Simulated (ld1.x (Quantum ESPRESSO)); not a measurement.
**Building the TM potential for technetium (Tc) (revPBE, fully relativistic).**

| Item | Value |
| --- | --- |
| Element | technetium (Tc) |
| Generator | ld1.x (Quantum ESPRESSO) 7.5 |
| Type | norm-conserving Troullier–Martins (Kleinman–Bylander form) |
| Functional | revPBE |
| Relativity | fully relativistic |
| Frozen core | [Ar] 3d10 |
| Valence charge | 15 |
| Reference configuration | 4s2 4p6 4d5 5s1.5 5p0 (charge +0.5) |
| Partial waves | 4s (bound): rc 1.10 bohr; 4d (bound): rc 1.55 bohr; 4p (bound): rc 1.95 bohr |
| Local potential | the p channel |
| Core correction | none |

Open shells are filled in proportion to 2j + 1 (rel_dist='average').

Occupied shells without a wave of their own: 5s. They enter only through the test configuration that unscreens the potential.

All-electron outer shells of the reference configuration (revPBE, scalar-relativistic, ld1.x):

```tsv
shell	level (eV)	outermost node (bohr)	outermost maximum (bohr)
3d	-253.42	–	0.31
4s	-76.96	0.50	0.95
4p	-48.94	0.51	1.03
4d	-10.20	0.50	1.27
5s	-8.03	1.28	2.69
5p	-3.95	1.45	3.45
```

(1) Tests: 4s2 4p6 4d5 5s2 5p0; 4s2 4p6 4d5 5s1 5p0; 4s2 4p6 4d5 5s0 5p0; 4s2 4p6 4d5 5s0 5p2; 4s2 4p6 4d4 5s2 5p0; 4s2 4p6 4d6 5s1 5p0; 4s2 4p6 4d5.5 5s1.5 5p0. Which has the largest error in its energy relative to the reference configuration, and how large is it?

A Bessel basis up to 400 Ry misses an occupied level by 2.07 Ry, so cutoffs and ghosts were not judged. The potential misses its own reference levels by up to 2.0 eV, so it is not fit for use.

Results:

(1) 4s2 4p6 4d5 5s0 5p0, with -517 meV (all-electron minus pseudo) on +19.52 eV.

Timing: the run behind this took 2.5 s (wall time) on one thread (processor not recorded).
